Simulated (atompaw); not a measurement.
## PBE PAW (atompaw) dataset for niobium (Nb), scalar-relativistic all-electron reference.

niobium, PAW, made with atompaw 4.2.0.5 (PBE, scalar-relativistic). Core [Ar] 3d10, reference 4s2 4p6 4d4 5s0.75 5p0.25. Waves: 4s (bound): rc 1.75 bohr; 5s (bound): rc 2.15 bohr; 4p (bound): rc 2.35 bohr; 5p (bound): rc 2.80 bohr; 4d (bound): rc 1.65 bohr; 4d channel at 2.25 Ry: rc 1.65 bohr. Local part: troulliermartins scheme with l = 3 at 0.5 Ry, radius 2.35 bohr. Core correction: smooth core density matched at 2.70 bohr. Augmentation charge: besselshape compensation charge, radius 2.55 bohr; PAW radius 2.80 bohr; waves and projectors: custom polynom vanderbiltortho.

All-electron outer shells of the reference configuration (PBE, scalar-relativistic, ld1.x):

| shell | level (eV) | outermost node (bohr) | outermost maximum (bohr) |
| --- | --- | --- | --- |
| 3p | -347.16 | 0.17 | 0.39 |
| 3d | -196.61 | – | 0.33 |
| 4s | -58.72 | 0.53 | 1.04 |
| 4p | -34.85 | 0.54 | 1.12 |
| 5s | -4.20 | 1.41 | 3.08 |
| 4d | -3.34 | 0.55 | 1.49 |
| 5p | -1.29 | 1.62 | 4.21 |

Task: Does the generator finish with these settings?

Result: Yes, a potential is produced.

Task: Estimate the cutoffs (Ry, on a coarse ladder) from which the occupation-weighted sum of valence levels, in a spherical-Bessel basis at the reference potential, stays within 10 and 1 mRy of its value at 400 Ry.

Result: 30 Ry and 50 Ry.

Task: What does a ghost test show?

Result: No extra level below or beside the all-electron valence levels (s, p, d, f tested).

Task: Is the overlap operator S = 1 + Σ q|β⟩⟨β| positive definite (Bessel basis up to 400 Ry)?

Result: Yes: its lowest eigenvalue is 0.64 (p channel).

Task: Which valence shell sets the plane-wave cutoff?

Result: 4d: its level needs 30 Ry to come within 1 mRy, against 21 Ry for 4p.

Cost: the atompaw run behind this needed 10 s (wall time) on one thread (processor not recorded).
